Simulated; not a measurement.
Reactions of CH7AlSi2, SMILES `[SiH3][SiH]1[CH2][AlH]1`.

Calculated with an electronic-structure code (gas phase, PBE0-D4/def2-TZVP geometries, no zero-point term in ΔE). CBS: MP2 limit from def2 TZ/QZ plus the TZ coupled-cluster correction, frozen cores. This one scheme is used for every species. def2 core potentials past Kr. For Br, In, Se outer-core shells are correlated without core-valence functions, which leaves a few kJ/mol of doubt a bond. Scalar relativity is left out up to krypton. One conformer a species, not always the lowest.

(1) Order these by ΔE at CCSD(T)/CBS, lowest first. (Best estimate.)
A. `[SiH3][SiH]1[CH2][AlH]1` + HBr → `[SiH3]Br` + `[CH2]1[AlH][SiH2]1`
B. `[SiH3][SiH]1[CH2][AlH]1` + `[F][In]([F])[SeH]` → `[SeH][SiH]1[CH2][AlH]1` + `[F][In]([F])[SiH3]`
C. `[SiH3][SiH]1[CH2][AlH]1` + H₂Se → `[SeH][SiH]1[CH2][AlH]1` + SiH₄
D. `[SiH3][SiH]1[CH2][AlH]1` → `C[SiH]1[AlH][SiH2]1`

Largest T1 diagnostic: 0.016, for `[F][In]([F])[SiH3]`.

## Answers

(1) A (-0.78 eV), C (-0.59 eV), D (-0.30 eV), B (-0.01 eV).

Wall-clock times of runs on species here: PBE0-D4/def2-TZVP vibrational analysis (9 runs), 3.5 s to 3.9 min each. They ran on 2 to 4 threads of various AMD EPYC and Arm Neoverse processors (where recorded). Some shared hosts; development build.
